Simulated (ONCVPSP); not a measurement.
## Transferability test, ONCV potential for radium (Ra)

radium (Ra), optimised norm-conserving Vanderbilt (ONCV), made with ONCVPSP 4.0.1 (PBE, fully relativistic). Core [Xe] 4f14 5d10, reference 6s2 6p6 7s0.5 (charge +1.5). Waves: 6s+7s: rc 2.70 bohr, ncon 3, nbas 6, qcut 5.6 1/bohr, 2 projectors; 6p: rc 3.40 bohr, ncon 4, nbas 9, qcut 3.4 1/bohr, 2 projectors, debl 0.4 Ha; d scattering state at 0.35 Ha: rc 2.70 bohr, ncon 4, nbas 9, qcut 3.9 1/bohr, 3 projectors, debl 2 Ha. Local part: polynomial inside 1.75 bohr (lpopt 3, dvloc0 6 Ha). Core correction: Teter function, fcfact 2, rcfact 1.7.

Open shells are filled in proportion to 2j + 1.

In the p channel the program set the typed energies aside and used -0.874, 0.050 Ha (j = l + 1/2; the other j can differ). In the d channel the program set the typed energies aside and used 0.050, 2.050, 4.050 Ha (j = l + 1/2; the other j can differ).

Energies are relative to the spin-unpolarised reference configuration 6s2 6p6 7s0.5; without spin polarisation the order of configurations can differ from experiment.

```tsv
valence configuration	charge	ΔE all-electron (eV)	error AE − PS (meV)
6s2 6p6 7s2	0	-9.889	-16
6s2 6p6 7s1	+1	-4.446	-3.2
6s2 6p6 7s0	+2	5.684	-4.8
6s2 6p6 7s1 7p1	0	-7.586	-3.3
```

Levels in the configuration 6s2 6p6 7s1:

```csv
level,all-electron (eV),pseudo (eV)
6s j=1/2,-40.405,-40.404
6p j=3/2,-20.679,-20.677
6p j=1/2,-26.352,-26.352
7s j=1/2,-7.697,-7.686
```

Note: no bound ghost flagged; GHOST(+) flagged for p1/2 at 26.7 eV.

The ONCVPSP run behind this needed 19 s (wall time) on one thread (processor not recorded).
